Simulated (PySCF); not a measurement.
Ga(F)2(OH)(NH3) (F₂GaH₄NO), SMILES N.[OH][Ga]([F])[F] (of its parts, which are bonded in the computed structure), neutral, multiplicity 1. Atoms are numbered in the order given.

```xyz
9

Ga     0.0057    -0.1918     0.0000
F      0.9342    -0.4695    -1.4751
F      0.9342    -0.4695     1.4751
O     -1.7617    -0.4757     0.0000
H     -2.0332    -1.3975     0.0000
N     -0.0795     1.8555     0.0000
H      0.3766     2.2362     0.8298
H      0.3766     2.2362    -0.8298
H     -1.0606     2.1391     0.0000
```

Geometry: PBE0-D3(BJ)/def2-SVP. The structure was generated by enumeration; whether it is a known compound was not checked. The values are those of a single conformer.

Calculation: PBE0/def2-TZVP run with PySCF.

ESP charges are fitted to the potential on shells at 1.4 to 2.0 van der Waals radii. Atomic charges (e):

```
atom    IAO  ESP fit  meta-Löwdin  Mulliken
----  -----  -------  -----------  --------
Ga1    1.29     1.13         1.17      0.79
F2    -0.57    -0.49        -0.54     -0.42
F3    -0.57    -0.49        -0.54     -0.42
O4    -0.81    -0.84        -0.76     -0.61
H5     0.36     0.41         0.34      0.32
N6    -0.63    -0.83        -0.49     -0.56
H7     0.31     0.37         0.28      0.30
H8     0.31     0.37         0.28      0.30
H9     0.31     0.38         0.28      0.30
```
